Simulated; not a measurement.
The structure below was handed to an optimiser as a first guess. [isotetrasilane]+ (intended: bonds 10 H–Si, 3 Si–Si), flat 2D drawing taken as the geometry.

```xyz
14

Si    -2.1726     1.0814     0.0000
Si     0.1195     0.6770     0.0000
Si     2.4116     0.2726     0.0000
Si    -0.2849    -1.6151     0.0000
H     -3.6150     1.3359     0.0000
H     -1.9179     2.5246     0.0000
H     -2.6010    -0.3192     0.0000
H      0.3773     2.1383     0.0000
H      3.8540     0.0181     0.0000
H      2.6662     1.7158     0.0000
H      2.3348    -1.1901     0.0000
H     -0.5394    -3.0575     0.0000
H      1.1157    -2.0435     0.0000
H     -1.7484    -1.5382     0.0000
```
Charge +1, spin multiplicity 2.

Level of theory: B3LYP (VWN5)/def2-TZVP, unrestricted.

After 88 energy evaluations the energy has fallen by 183.7 kcal/mol and it ends as separated H7Si3 + H3Si (closest contact H7···H14 11.0 Å, total charge +1). Against the intended bonding: No longer counted as bonds: Si2–Si4 (2.33 → 14.26 Å). Newly counted as bonds: Si2–H6 (2.75 → 1.74 Å). The end point (C1): no bound minimum reached, the pieces drift apart (imaginary modes left, in cm⁻¹: 12i, 9i and 4i, too small to tell from numerical noise for pieces this far apart).

Final geometry:
```xyz
14

Si    -1.2224     3.7565    -0.5356
Si     0.8627     4.4748    -0.7543
Si     2.7800     3.1026    -0.5041
Si    -2.1708    -9.3096     1.2836
H     -2.3340     4.7094    -0.4009
H     -0.1206     4.2267     0.6563
H     -1.4703     2.3433    -0.2164
H      0.8939     5.9514    -0.7455
H      3.5876     3.7109     0.5692
H      3.4392     3.1477    -1.8232
H      2.2574     1.7656    -0.1660
H     -2.3683   -10.7032     0.8301
H     -0.8488    -8.7616     0.9053
H     -3.2858    -8.4143     0.9014
```

Another start of this set ends 33.2 kcal/mol lower at this level (the intended structure, bonds 10 H–Si, 3 Si–Si; C1). At the end point <S²> = 0.75. The run left the plane of its flat start without a push: numerical noise or an electronic solution of lower symmetry broke it. Which piece holds the charge and spin is not read from the run. Distances between the pieces and their soft modes are only loosely converged. Bonds are judged by distance (1.2 times the sum of covalent radii, 1.32 for bridging hydrogen, 1.5 where pieces are held stiffly; atoms across a flat four-ring of two O, N, S or halogen bridges, and doubly bridged s-block atoms, are not joined).
